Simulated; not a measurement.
Species: the radium ion Ra49+. Configuration: [Kr] 4d3.

All-electron calculation, Dirac Kohn-Sham, LB94 model potential, spin-unpolarised, spherical densities, finite nucleus; open shells fill j = l - 1/2 first; Fermi nuclear charge, rms radius 5.7211 fm. Program: a radial shooting solver on a logarithmic mesh with Libxc functionals.

Energy parts (eV):
kinetic: 770327.59
electron-nucleus: -1524752.03
Hartree: 128764.81
(The LB94 potential has no energy functional, so no total or exchange-correlation energy is given.)

Orbitals (lengths in bohr, moments of r in powers of bohr; <r^-3> diverges for s and p1/2; r(90%) holds 90 % of the orbital's charge):
| orbital | occ. | eigenvalue (eV) | r(90%) | <r^4> | <r^-3> | <r> |
|---|---|---|---|---|---|---|
| 1s1/2 | 2 | -106727.1 | 0.0268 | 2.464e-07 | - | 0.01455 |
| 2s1/2 | 2 | -21660.97 | 0.0951 | 0.00003401 | - | 0.06033 |
| 2p1/2 | 2 | -20980.47 | 0.0826 | 0.00001963 | - | 0.04907 |
| 2p3/2 | 4 | -17880.57 | 0.0954 | 0.00003464 | 30290 | 0.05874 |
| 3s1/2 | 2 | -7188.120 | 0.229 | 0.001157 | - | 0.1554 |
| 3p1/2 | 2 | -6879.698 | 0.220 | 0.0009817 | - | 0.1461 |
| 3p3/2 | 4 | -6156.875 | 0.243 | 0.001457 | 7583 | 0.1627 |
| 3d3/2 | 4 | -5662.063 | 0.217 | 0.0009184 | 1345 | 0.1405 |
| 3d5/2 | 6 | -5510.688 | 0.224 | 0.001029 | 1062 | 0.1454 |
| 4s1/2 | 2 | -3316.075 | 0.447 | 0.01749 | - | 0.3152 |
| 4p1/2 | 2 | -3180.007 | 0.445 | 0.01701 | - | 0.3104 |
| 4p3/2 | 4 | -2946.563 | 0.479 | 0.02294 | 2521 | 0.3358 |
| 4d3/2 | 3 | -2733.031 | 0.471 | 0.02079 | 445.9 | 0.3225 |
| 4d5/2 | 0 | -2684.256 | 0.480 | 0.02248 | 346.9 | 0.3295 |

The highest occupied level is 4d3/2 at -2733.0 eV. The electron density at the nucleus is 4.44e+06 e/bohr^3. For comparison, the ionisation energy in NIST's Atomic Spectra Database is 2731 eV (theoretical). In exact Kohn-Sham theory the highest level is minus the ionisation energy, but local and semilocal functionals leave it too shallow, through self-interaction and a potential that decays too fast; potentials with the right tail come closer. Summed over all electrons, <r^2> = 1.812 bohr^2, which gives a Langevin (diamagnetic) susceptibility term of -1.43 x 10^-6 cm^3/mol.

Beside tabulated values, note that spin-unpolarised runs miss the spin-polarisation part of the exchange energy of open shells.

Run time: the run behind this took 0.12 s of wall time on one thread (processor not recorded).
